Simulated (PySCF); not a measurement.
F4Ga2H2, neutral, multiplicity 1.

```xyz
8

Ga    -0.4224     1.4242     0.0000
Ga     0.4224    -1.4242     0.0000
H      1.8942    -1.8621     0.0000
F      1.0245     2.4051     0.0000
F      0.0000     0.0000     1.2339
H     -1.8942     1.8621     0.0000
F      0.0000     0.0000    -1.2339
F     -1.0245    -2.4051     0.0000
```

The structure is a stationary point at TPSSh-D3(BJ)/def2-SVP. The isomer is the one that the SMILES or the coordinates give; other isomers of the formula were not compared.

Computed with PBE/pcSseg-1 (PySCF). Non-relativistic, no solvent.

Computed absolute GIAO shielding of each atom: isotropic value and principal components (ppm):
```
atom  σ(iso)     σ11     σ22     σ33   span
----  ------  ------  ------  ------  -----
Ga1   1566.3  1354.9  1460.5  1883.6  528.8
Ga2   1566.3  1354.9  1460.5  1883.6  528.8
H3      25.8    19.1    19.9    38.5   19.4
F4     308.7   211.5   302.6   412.0  200.5
F5     301.4   206.7   345.1   352.3  145.6
H6      25.8    19.1    19.9    38.5   19.4
F7     301.4   206.7   345.1   352.3  145.6
F8     308.7   211.5   302.6   412.0  200.5
```
